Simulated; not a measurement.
Calculated with an electronic-structure code (gas phase, PBE0-D4/def2-TZVP geometries, no zero-point term in ΔE). CCSD(T)/CBS adds triple-zeta CCSD(T) − MP2 to the extrapolated MP2 energy (def2 sets, frozen cores). This one scheme is used for every species. Functionals use def2-TZVPP. B3LYP here is the variant with VWN-RPA as its local correlation; programs differ in this. One conformer a species, not always the lowest.

Consider the redistribution: `[CH3][AlH][N]([SiH3])[SiH3]` + `NBO` → `[CH3][AlH][BH]O` + `NN([SiH3])[SiH3]`.

Problem. Is it downhill or uphill in electronic energy at CCSD(T)/CBS, and by how much? (Estimate.)

Solution. Computed: Uphill: ΔE = +460.6 kJ/mol.

Problem. What do these levels give: PBE0-D4, B3LYP-D4, ωB97M-V, CCSD(T)/def2-TZVPP, SCS-MP2/def2-QZVPP, MP2/CBS(def2)? (Best estimate.)

Solution. Computed: PBE0-D4 447.5, B3LYP-D4 453.3, ωB97M-V 458.8, CCSD(T)/def2-TZVPP 457.4, SCS-MP2/def2-QZVPP 468.3, MP2/CBS(def2) 480.1 kJ/mol.

Largest T1 diagnostic among the species: 0.013.

From PBE to PBE0 (25 % exact exchange), in def2-TZVPP and without D4, ΔE moves by +13.6 kJ/mol. The D4 term adds +7.3 kJ/mol with B3LYP and +4.1 kJ/mol with PBE0; it sums over pairs of atoms, weighted by their polarisabilities, and B3LYP, whose exchange is more repulsive, gets the larger term.

Wall times of runs on species here: PBE0-D4/def2-TZVP vibrational analysis (3 runs), 62 s to 2.4 min each. They ran on 2 to 4 threads of Arm Neoverse V1 or Intel Xeon Platinum 8581C (where recorded). Some shared hosts; development build.
